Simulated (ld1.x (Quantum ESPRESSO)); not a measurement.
Building the TM potential for Bi (Wu–Cohen, scalar-relativistic).

Input for ld1.x (Quantum ESPRESSO) 7.5:

```
&input
   title='Bi', zed=83., rel=1, dft='WC', iswitch=3,
   config='[Xe] 4f14 5d10 6s1 6p4',
   nld=3, rlderiv=1.90, eminld=-14.0, emaxld=5.0, deld=0.04
 /
 &inputp
   pseudotype=2, tm=.true., lloc=0,
   nlcc=.false.,
   file_pseudopw='Bi.UPF', file_wfcaegen='ae.wfc', file_wfcncgen='nc.wfc', file_beta='beta', file_chi='chi'
 /
3
5P  2  1   6.00   0.00  1.00  1.00  0.0
5D  3  2  10.00   0.00  1.75  1.75  0.0
5S  1  0   2.00   0.00  1.10  1.10  0.0
 &test
   configts(1)='5s2 5p6 5d10 6s1 6p4'
 /
```

Command:

```bash
ld1.x < Bi.in > Bi.out
```

Output (shortened: banner, matrices, multipoles, cross overlaps and the repeated all-electron block are left out):

```
Program LD1 v.7.5
     --------------------------- All-electron run ----------------------------

     Bi
     scalar relativistic calculation

     atomic number is 83.00
     dft =WC   lsd =0 sic =0 latt =0  beta=0.20 tr2=1.0E-14
     Exchange-correlation= WC
                           (   1   4  11   4   0   0   0)
     mesh =1283 r(mesh) = 100.09897 a.u. xmin = -7.00 dx = 0.01250
     1 Ry =  13.60569312 eV, c = 137.03599908

     n l     nl                  e(Ry)          e(Ha)          e(eV)
     1 0     1S 1( 2.00)     -6665.0970     -3332.5485    -90683.2651
     2 0     2S 1( 2.00)     -1197.6083      -598.8041    -16294.2908
     2 1     2P 1( 6.00)     -1024.3353      -512.1676    -13936.7914
     3 0     3S 1( 2.00)      -289.1756      -144.5878     -3934.4341
     3 1     3P 1( 6.00)      -239.6867      -119.8433     -3261.1035
     4 0     4S 1( 2.00)       -66.4596       -33.2298      -904.2295
     4 1     4P 1( 6.00)       -50.2479       -25.1239      -683.6570
     3 2     3D 1(10.00)      -190.0196       -95.0098     -2585.3488
     5 0     5S 1( 2.00)       -11.7266        -5.8633      -159.5492
     5 1     5P 1( 6.00)        -7.1698        -3.5849       -97.5500
     4 2     4D 1(10.00)       -31.7332       -15.8666      -431.7522
     4 3     4F 1(14.00)       -11.3466        -5.6733      -154.3782
     5 2     5D 1(10.00)        -2.1053        -1.0527       -28.6446
     6 0     6S 1( 1.00)        -1.1442        -0.5721       -15.5682
     6 1     6P 1( 4.00)        -0.3877        -0.1938        -5.2749

     final scf error:  5.0E-15 reached in  28 iterations

     Etot =  -43058.076313 Ry,  -21529.038157 Ha, -585834.972787 eV

     Ekin =   48858.464716 Ry,   24429.232358 Ha,  664753.277383 eV
     Encl = -107645.323979 Ry,  -53822.661989 Ha,-1464589.244177 eV
     Eh   =   16514.993282 Ry,    8257.496641 Ha,  224697.930518 eV
     Exc  =    -786.210332 Ry,    -393.105166 Ha,  -10696.936512 eV

     normalization and overlap integrals

     s(1S/1S) =  1.000000  <r> =   0.0158  <r2> =    0.0003  r(max) =   0.0096
     s(2S/2S) =  1.000000  <r> =   0.0665  <r2> =    0.0052  r(max) =   0.0561
     s(2P/2P) =  1.000000  <r> =   0.0605  <r2> =    0.0045  r(max) =   0.0471
     s(3S/3S) =  1.000000  <r> =   0.1716  <r2> =    0.0337  r(max) =   0.1582
     s(3P/3P) =  1.000000  <r> =   0.1737  <r2> =    0.0350  r(max) =   0.1582
     s(4S/4S) =  1.000000  <r> =   0.3770  <r2> =    0.1604  r(max) =   0.3565
     s(4P/4P) =  1.000000  <r> =   0.4026  <r2> =    0.1841  r(max) =   0.3748
     s(3D/3D) =  1.000000  <r> =   0.1575  <r2> =    0.0290  r(max) =   0.1295
     s(5S/5S) =  1.000000  <r> =   0.8304  <r2> =    0.7722  r(max) =   0.7739
     s(5P/5P) =  1.000000  <r> =   0.9474  <r2> =    1.0114  r(max) =   0.8553
     s(4D/4D) =  1.000000  <r> =   0.4225  <r2> =    0.2059  r(max) =   0.3795
     s(4F/4F) =  1.000000  <r> =   0.4410  <r2> =    0.2322  r(max) =   0.3434
     s(5D/5D) =  1.000000  <r> =   1.2301  <r2> =    1.7507  r(max) =   1.0316
     s(6S/6S) =  1.000000  <r> =   2.1446  <r2> =    5.2008  r(max) =   1.8564
     s(6P/6P) =  1.000000  <r> =   2.9451  <r2> =    9.9982  r(max) =   2.4137

     ------------------------ End of All-electron run ------------------------

     --------------------- Generating NC pseudopotential ---------------------

      Generating local pot.: lloc=0, matching radius rcloc =   1.1000

      Wfc   5P  rcut= 1.006  Using Troullier-Martins method

      Wfc   5D  rcut= 1.744  Using Troullier-Martins method

     ------------------- End of pseudopotential generation -------------------

     Computing logarithmic derivative in   1.89161
     Computing logarithmic derivative in   1.89161
     Computing the partial wave expansion
       no projector for channel:   0
     R is outside the sphere for l=    1 j= 0.00
     R is outside the sphere for l=    2 j= 0.00

     ---------------------- Testing the pseudopotential ----------------------

     Bi
     scalar relativistic calculation

     atomic number is 83.00   valence charge is 23.00
     dft =WC   lsd =0 sic =0 latt =0  beta=0.20 tr2=1.0E-14
     mesh =1283 r(mesh) = 100.09897 xmin = -7.00 dx = 0.01250

     n l     nl             e AE (Ry)        e PS (Ry)    De AE-PS (Ry)
     1 0     5S   1( 2.00)      -11.72665      -11.72670        0.00005
     2 1     5P   1( 6.00)       -7.16979       -7.16996        0.00017
     3 2     5D   1(10.00)       -2.10534       -2.10535        0.00001
     2 0     6S   1( 1.00)       -1.14424       -1.26042        0.11618  !
     3 1     6P   1( 4.00)       -0.38770       -0.39715        0.00945  !

     eps = 1.0E-15  iter = 19

     Etot =  -43058.076313 Ry,  -21529.038157 Ha, -585834.972787 eV
     Etotps =  -431.079615 Ry,    -215.539807 Ha,   -5865.136951 eV

     Ekin =     132.045361 Ry,      66.022680 Ha,    1796.568659 eV
     Encl =    -892.952136 Ry,    -446.476068 Ha,  -12149.232734 eV
     Ehrt =     351.092041 Ry,     175.546021 Ha,    4776.850569 eV
     Ecxc =     -33.663564 Ry,     -16.831782 Ha,    -458.016117 eV
     Epseu=      12.398683 Ry,       6.199341 Ha,     168.692672 eV

     ---------------------- End of pseudopotential test ----------------------
```

Generation and configuration tests took about 2 s on one core of a shared server CPU.

Transferability test of the new file with ld1.x, input:

```
&input
   title='Bi', zed=83., rel=1, dft='WC', iswitch=2,
   config='[Xe] 4f14 5d10 6s1 6p4'
 /
 &test
   file_pseudo='Bi.UPF', nconf=8,
   configts(1)='5s2 5p6 5d10 6s1 6p4',
   configts(2)='5s2 5p6 5d10 6s2 6p3',
   configts(3)='5s2 5p6 5d10 6s2 6p2',
   configts(4)='5s2 5p6 5d10 6s2 6p1',
   configts(5)='5s2 5p6 5d10 6s0 6p5',
   configts(6)='5s1 5p6 5d10 6s2 6p3',
   configts(7)='5s2 5p6 5d9 6s2 6p3',
   configts(8)='5s2 5p6 5d10 6s1 6p0'
 /
```

```bash
ld1.x < Bi.test.in > Bi.test.out
```

Pseudopotential blocks of its output, shortened (energy terms left out):

```
     ---------------------- Testing the pseudopotential ----------------------

     n l     nl             e AE (Ry)        e PS (Ry)    De AE-PS (Ry)
     1 0     5S   1( 2.00)      -11.72665      -11.72670        0.00005
     2 1     5P   1( 6.00)       -7.16979       -7.16996        0.00017
     3 2     5D   1(10.00)       -2.10534       -2.10535        0.00001
     2 0     6S   1( 1.00)       -1.14424       -1.26042        0.11618  !
     3 1     6P   1( 4.00)       -0.38770       -0.39715        0.00945  !

     eps = 1.1E-15  iter = 19

     Etot =  -43058.076313 Ry,  -21529.038157 Ha, -585834.972787 eV
     Etotps =  -431.079615 Ry,    -215.539807 Ha,   -5865.136951 eV

     ---------------------- End of pseudopotential test ----------------------

          ---------------------- Testing the pseudopotential ----------------------

     n l     nl             e AE (Ry)        e PS (Ry)    De AE-PS (Ry)
     1 0     5S   1( 2.00)      -11.59741      -11.57078       -0.02663  !
     2 1     5P   1( 6.00)       -7.04162       -7.01825       -0.02337  !
     3 2     5D   1(10.00)       -1.98597       -1.96820       -0.01777  !
     2 0     6S   1( 2.00)       -1.06824       -1.17099        0.10275  !
     3 1     6P   1( 3.00)       -0.33776       -0.34251        0.00475

     eps = 1.6E-15  iter = 17

     Etot =  -43058.819827 Ry,  -21529.409913 Ha, -585845.088800 eV
     Etotps =  -431.925649 Ry,    -215.962825 Ha,   -5876.647837 eV
     dEtot_ae =      -0.743513 Ry
     dEtot_ps =      -0.846035 Ry,   Delta E=       0.102521 Ry

     ---------------------- End of pseudopotential test ----------------------

          ---------------------- Testing the pseudopotential ----------------------

     n l     nl             e AE (Ry)        e PS (Ry)    De AE-PS (Ry)
     1 0     5S   1( 2.00)      -12.19885      -12.17701       -0.02184  !
     2 1     5P   1( 6.00)       -7.64293       -7.62445       -0.01849  !
     3 2     5D   1(10.00)       -2.58474       -2.57195       -0.01279  !
     2 0     6S   1( 2.00)       -1.63269       -1.74511        0.11242  !
     3 1     6P   1( 2.00)       -0.84474       -0.85288        0.00814  !

     eps = 9.1E-15  iter = 17

     Etot =  -43058.235187 Ry,  -21529.117594 Ha, -585837.134379 eV
     Etotps =  -431.334351 Ry,    -215.667175 Ha,   -5868.602811 eV
     dEtot_ae =      -0.158874 Ry
     dEtot_ps =      -0.254736 Ry,   Delta E=       0.095862 Ry

     ---------------------- End of pseudopotential test ----------------------

          ---------------------- Testing the pseudopotential ----------------------

     n l     nl             e AE (Ry)        e PS (Ry)    De AE-PS (Ry)
     1 0     5S   1( 2.00)      -12.89389      -12.87769       -0.01620  !
     2 1     5P   1( 6.00)       -8.33739       -8.32456       -0.01283  !
     3 2     5D   1(10.00)       -3.27364       -3.26647       -0.00717  !
     2 0     6S   1( 2.00)       -2.26669       -2.39153        0.12485  !
     3 1     6P   1( 1.00)       -1.41451       -1.42662        0.01211  !

     eps = 5.1E-15  iter = 19

     Etot =  -43057.110402 Ry,  -21528.555201 Ha, -585821.830886 eV
     Etotps =  -430.198952 Ry,    -215.099476 Ha,   -5853.154917 eV
     dEtot_ae =       0.965912 Ry
     dEtot_ps =       0.880663 Ry,   Delta E=       0.085249 Ry

     ---------------------- End of pseudopotential test ----------------------

          ---------------------- Testing the pseudopotential ----------------------

     n l     nl             e AE (Ry)        e PS (Ry)    De AE-PS (Ry)
     1 0     5S   1( 2.00)      -11.84952      -11.87656        0.02704  !
     2 1     5P   1( 6.00)       -7.29145       -7.31543        0.02397  !
     3 2     5D   1(10.00)       -2.21802       -2.23572        0.01770  !
     2 0     6S   1( 0.00)       -1.21446       -1.34346        0.12900  !
     3 1     6P   1( 5.00)       -0.43348       -0.44733        0.01386  !

     eps = 2.1E-15  iter = 21

     Etot =  -43057.307551 Ry,  -21528.653775 Ha, -585824.513236 eV
     Etotps =  -430.199767 Ry,    -215.099884 Ha,   -5853.166014 eV
     dEtot_ae =       0.768763 Ry
     dEtot_ps =       0.879848 Ry,   Delta E=      -0.111085 Ry

     ---------------------- End of pseudopotential test ----------------------

          ---------------------- Testing the pseudopotential ----------------------

     n l     nl             e AE (Ry)        e PS (Ry)    De AE-PS (Ry)
     1 0     5S   1( 1.00)      -12.83419      -12.79950       -0.03469  !
     2 1     5P   1( 6.00)       -8.21572       -8.18008       -0.03563  !
     3 2     5D   1(10.00)       -3.02966       -3.00151       -0.02815  !
     2 0     6S   1( 2.00)       -1.81291       -1.94981        0.13689  !
     3 1     6P   1( 3.00)       -0.95133       -0.96084        0.00950  !

     eps = 1.7E-15  iter = 19

     Etot =  -43046.626322 Ry,  -21523.313161 Ha, -585679.187722 eV
     Etotps =  -419.752631 Ry,    -209.876316 Ha,   -5711.025491 eV
     dEtot_ae =      11.449991 Ry
     dEtot_ps =      11.326983 Ry,   Delta E=       0.123008 Ry

     ---------------------- End of pseudopotential test ----------------------

          ---------------------- Testing the pseudopotential ----------------------

     n l     nl             e AE (Ry)        e PS (Ry)    De AE-PS (Ry)
     1 0     5S   1( 2.00)      -12.63844      -12.60166       -0.03678  !
     2 1     5P   1( 6.00)       -8.05717       -8.02605       -0.03112  !
     3 2     5D   1( 9.00)       -2.93090       -2.90880       -0.02210  !
     2 0     6S   1( 2.00)       -1.79742       -1.92427        0.12685  !
     3 1     6P   1( 3.00)       -0.94637       -0.95590        0.00953  !

     eps = 3.8E-15  iter = 17

     Etot =  -43056.373692 Ry,  -21528.186846 Ha, -585811.807448 eV
     Etotps =  -429.498400 Ry,    -214.749200 Ha,   -5843.623434 eV
     dEtot_ae =       1.702621 Ry
     dEtot_ps =       1.581214 Ry,   Delta E=       0.121407 Ry

     ---------------------- End of pseudopotential test ----------------------

          ---------------------- Testing the pseudopotential ----------------------

     n l     nl             e AE (Ry)        e PS (Ry)    De AE-PS (Ry)
     1 0     5S   1( 2.00)      -14.61896      -14.65284        0.03387  !
     2 1     5P   1( 6.00)      -10.05743      -10.08986        0.03243  !
     3 2     5D   1(10.00)       -4.96084       -4.99098        0.03014  !
     2 0     6S   1( 1.00)       -3.74866       -3.92580        0.17714  !
     3 1     6P   1( 0.00)       -2.74807       -2.78432        0.03625  !

     eps = 3.8E-15  iter = 20

     Etot =  -43052.047653 Ry,  -21526.023826 Ha, -585752.948679 eV
     Etotps =  -424.961413 Ry,    -212.480707 Ha,   -5781.894577 eV
     dEtot_ae =       6.028661 Ry
     dEtot_ps =       6.118202 Ry,   Delta E=      -0.089541 Ry

     ---------------------- End of pseudopotential test ----------------------
```
